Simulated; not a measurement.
`[OH][In]([OH])[Br]`. Charge 0, multiplicity 1. In takes the def2 core potential.

```xyz
6

O     0.9231    0.2158    1.4971
In   -0.4528   -0.2701    0.1680
O    -0.2583    0.1805   -1.7437
Br   -2.4398   -1.4547    0.9053
H     1.6655    0.6871    1.1099
H     0.5624    0.6415   -1.9366
```

Q: List the harmonic frequencies (cm⁻¹, unscaled) at PBE0-D4/def2-TZVP. (An estimate is asked.)

A: The calculation gave: 89, 124, 125, 212, 266, 280, 601, 616, 797, 844, 3882, 3883.

Q: Is this a minimum?

A: Yes, all 12 modes are real.

Q: Give the ideal-gas thermochemistry at 298.15 K and 1 bar (rigid rotor, harmonic oscillator; point group C2v, symmetry number 2).

A: Zero-point energy 70.1 kJ/mol; H(298) − E = 90.6 kJ/mol; entropy 356.8 J/(mol·K), of which translation 176.6, rotation 112.6, vibration 67.6; G(298) − E = -15.8 kJ/mol. Modes under 100 cm⁻¹ are hindered rotations or soft bends, so the harmonic entropy is rough.

Q: And at 400, 500, 600, 800 and 1000 K?

A: 
| T (K) | H − E (kJ/mol) | S (J/mol/K) | G − E (kJ/mol) |
| --- | --- | --- | --- |
| 400 | 100.5 | 385.4 | -53.6 |
| 500 | 110.9 | 408.5 | -93.3 |
| 600 | 121.6 | 428.0 | -135.2 |
| 800 | 143.7 | 459.8 | -224.1 |
| 1000 | 166.5 | 485.1 | -318.7 |

Q: Rotational constants (cm⁻¹)?

A: 0.1678, 0.04249, 0.0339.

Wall times of runs on this molecule (6 atoms): PBE0-D4/def2-TZVP relaxation, 5.5 s; PBE0-D4/def2-TZVP vibrational analysis, 28 s. They ran on 4 threads of AMD EPYC 9R45. The hosts were shared, so the times are rough. The program was a development build.
